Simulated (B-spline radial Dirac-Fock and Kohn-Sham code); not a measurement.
Form factor and incoherent scattering function of Am

System: neutral americium, configuration [Rn] 5f6 6d1 7s2 (an excited configuration).

Calculated with a radial B-spline solver, using Dirac-Fock orbitals of the configuration average with a finite nucleus. f₀ is the Fourier transform of the spherical electron density, S the Waller-Hartree incoherent function, and s = sin θ/λ.

| s (Å⁻¹) | f₀ | S |
| --- | --- | --- |
| 0 | 95.000 | 0.000 |
| 0.04 | 93.849 | 1.541 |
| 0.05 | 93.253 | 2.245 |
| 0.06 | 92.567 | 2.988 |
| 0.08 | 91.000 | 4.485 |
| 0.1 | 89.272 | 5.924 |
| 0.13 | 86.546 | 7.993 |
| 0.16 | 83.769 | 10.003 |
| 0.2 | 80.060 | 12.553 |
| 0.25 | 75.504 | 15.490 |
| 0.32 | 69.516 | 19.312 |
| 0.41 | 62.802 | 23.799 |
| 0.51 | 56.599 | 28.120 |
| 0.65 | 49.530 | 33.465 |
| 0.82 | 42.682 | 39.267 |
| 1.04 | 35.840 | 45.730 |
| 1.31 | 29.422 | 51.972 |
| 1.66 | 23.041 | 57.875 |
| 2.1 | 17.663 | 63.795 |
| 2.65 | 14.127 | 69.958 |
| 3.35 | 11.515 | 75.809 |
| 4.24 | 8.651 | 80.553 |
| 5.36 | 6.172 | 84.346 |

f₀ starts at the number of electrons, 95, and has fallen to half at s ≈ 0.70 Å⁻¹. The sum of ⟨r²⟩ over the electrons is 103.2 bohr². It fixes the forward electron scattering factor, f_e(0) = (a₀/3)Σ⟨r²⟩ = 18.195 Å.
